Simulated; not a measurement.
Values are calculated unless marked as measured or tabulated.
Question: These are the eigenvalues of the occupied orbitals of an atom or ion with whole-number occupations (eV). Code: a radial shooting solver on a logarithmic mesh with Libxc functionals. Model: Dirac Kohn-Sham, LDA (Slater exchange, Perdew-Wang correlation), spin-unpolarised, spherical densities, finite nucleus; Fermi nuclear charge, rms radius of each element as measured or else 0.836 A^(1/3) + 0.57 fm.

| orbital | eigenvalue |
|---|---|
| 1s1/2 | -221409.9 |
| 2s1/2 | -46256.14 |
| 2p1/2 | -45385.40 |
| 2p3/2 | -30628.29 |
| 3s1/2 | -12573.42 |
| 3p1/2 | -12084.13 |
| 3p3/2 | -8482.357 |
| 3d3/2 | -7650.559 |
| 3d5/2 | -7080.989 |
| 4s1/2 | -3711.622 |
| 4p1/2 | -3457.415 |
| 4p3/2 | -2412.462 |
| 4d3/2 | -2002.851 |
| 4d5/2 | -1845.113 |
| 4f5/2 | -1309.679 |
| 4f7/2 | -1262.451 |
| 5s1/2 | -1037.798 |
| 5p1/2 | -918.4302 |
| 5p3/2 | -605.9546 |
| 5d3/2 | -428.5751 |
| 5d5/2 | -386.3104 |
| 6s1/2 | -234.2396 |
| 6p1/2 | -187.0323 |
| 5f5/2 | -173.2163 |
| 5f7/2 | -163.3783 |
| 6p3/2 | -111.3539 |
| 6d3/2 | -52.7693 |
| 6d5/2 | -45.2816 |
| 7s1/2 | -37.2339 |
| 7p1/2 | -23.6315 |
| 7p3/2 | -11.5497 |
| 7d3/2 | -1.2830 |

Which element is it, and in what charge state? The configuration may be excited. Open shells, if any, fill j = l - 1/2 first.

Answer: Z = 118, oganesson, charge 0: Og in [Rn] 5f14 6d8 7s2 7p6 7d2. The list shows which subshells hold electrons but not how many an open one holds; the 1s level, -8136.7 hartree, gives Z - s = 127.6 by -(Z - s)^2/2, which with screening and relativity narrows Z to a few neighbours, and the depths of the outer levels then fix element, charge and occupations together.

Cost: the run behind this took 0.17 s of wall time on one thread (processor not recorded).
